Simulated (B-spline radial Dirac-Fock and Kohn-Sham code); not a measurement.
**EELS cross sections of the Os M2 (3p1/2) edge**

System: neutral osmium, [Xe] 4f14 5d6 6s2. Calculated with a radial finite-basis atomic code, using the first Born approximation with generalised oscillator strengths from a Dirac-Hartree-Slater potential (longitudinal and transverse terms; continuum final states only, so no white lines or fine structure). The edge is taken at 2792.0 eV (tabulated value).

Input of the calculation (task.json; shells as n, l, electrons):

```json
{"items": [{
  "Z": 76,
  "q": 0,
  "cfg": [[1, 0, 2], [2, 0, 2], [2, 1, 6], [3, 0, 2], [3, 1, 6], [3, 2, 10], [4, 0, 2], [4, 1, 6], [4, 2, 10], [4, 3, 14], [5, 0, 2], [5, 1, 6], [5, 2, 6], [6, 0, 2]],
  "A": 192,
  "rrms": 5.4126,
  "do": "eels",
  "beams": [[80, 5], [80, 10], [80, 20], [100, 5], [100, 10], [100, 20], [100, 100], [120, 50], [200, 10], [200, 20], [200, 50], [200, 100], [300, 50], [300, 100]],
  "edges": {"M2": 2792.0}
}]}
```

Launch: `python xray2_run.py task.json out`

Edge shape dσ/dE in barn per eV:

```
E − edge (eV)  80 kV, 20 mrad  100 kV, 5 mrad  200 kV, 100 mrad
            1          0.0628         0.00713             0.191
            3          0.0721         0.00821             0.211
            6          0.0817         0.00931             0.233
           10          0.0902          0.0103             0.259
           15          0.0971          0.0110             0.293
           20           0.101          0.0113             0.325
           30           0.103          0.0114             0.360
           40           0.102          0.0112             0.375
           50           0.101          0.0110             0.384
           65          0.0996          0.0108             0.389
           80          0.0983          0.0107             0.388
          100          0.0960          0.0104             0.383
          125          0.0928         0.00999             0.376
          150          0.0900         0.00965             0.368
          200          0.0846         0.00902             0.352
          250          0.0794         0.00840             0.337
          300          0.0746         0.00785             0.323
```

For the first setting the maximum lies 30 eV above the edge. The intensity 300 eV above the edge is 73 % of the maximum.
